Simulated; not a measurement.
Relaxation path of C2H4OSi (intended: SMILES OC1=C[SiH2]1) (H5 moved onto C2). Calculation: PBE/def2-TZVP, restricted as run.

```xyz
8

O      1.9234    -1.0949     0.1736
C      0.7466    -0.3590     0.1805
C      0.0879     0.8992     0.4671
Si    -0.9440    -0.3310    -0.1534
H      1.0819     0.0640    -0.8008
H      0.1723     1.9163     0.8240
H     -1.2854    -0.1380    -1.5705
H     -1.7828    -0.9565     0.8796
```
Charge 0, spin multiplicity 1.

Energy above the end point at the optimiser's evaluations (trial steps that it rejected included):

```
evaluation | kcal/mol
        1 | ############################## 117.95
        3 | ####################### 90.01
        5 | ################## 69.17
        7 | ############# 51.73
        9 | ########### 41.77
       11 | ####### 27.29
       14 | # 4.95
       16 |  0.31
       18 |  0.02
       20 |  0.00
       22 |  0.00
       24 |  0.00
```

Distances along the way (Å):

```csv
evaluation,O1–H5,C2–Si4,Si4–H5
1,1.73,1.72,2.16
5,2.12,2.11,2.07
10,2.20,2.24,1.62
14,3.13,2.61,1.53
19,3.62,2.77,1.49
24,3.64,2.77,1.49
```

Outcome: it rearranges, SMILES O=C=C[SiH3]; minimum (Cs). The intended structure (SMILES OC1=C[SiH2]1) lies 31.6 kcal/mol higher at this level.
